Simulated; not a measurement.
Gas-phase electronic energies from the program, PBE0-D4/def2-TZVP geometries. CBS: MP2 limit from def2 TZ/QZ plus the TZ coupled-cluster correction, frozen cores. Functionals use def2-TZVPP. One conformer a species, not always the lowest.

Consider the redistribution: `BC[SiH](C)F` + `CB(C)CO` → `C[SiH](F)CO` + `BCB(C)C`.

```csv
level,ΔE (kJ/mol)
PBE-D4,15.8
PBE0-D4,17.8
ωB97X-V,17.3
B2PLYP,16.6
HF/def2-TZVPP,18.6
SCS-MP2/def2-TZVPP,16.3
CCSD(T)/def2-TZVPP,17.1
CCSD/CBS(def2),17.8
```

(1) What does CCSD(T)/CBS give? (Best estimate.)

Largest T1 diagnostic among the species: 0.011.

## Answers

(1) Computed: +17.3 kJ/mol. The listed levels differ from it by -1.5, 0.5, 0.0, -0.7, 1.3, -1.0, -0.2, 0.5 kJ/mol.

CCSD(T)/CBS has its own doubt, a few kJ/mol and more with outer-core shells, so smaller differences from it don't rank the levels.

Wall times of runs on species here: CCSD(T)/def2-TZVPP single point (4 runs), 3.6 to 15 min each. They ran on 4 threads of Arm Neoverse N1 or Arm Neoverse V1. Shared hosts; development build.
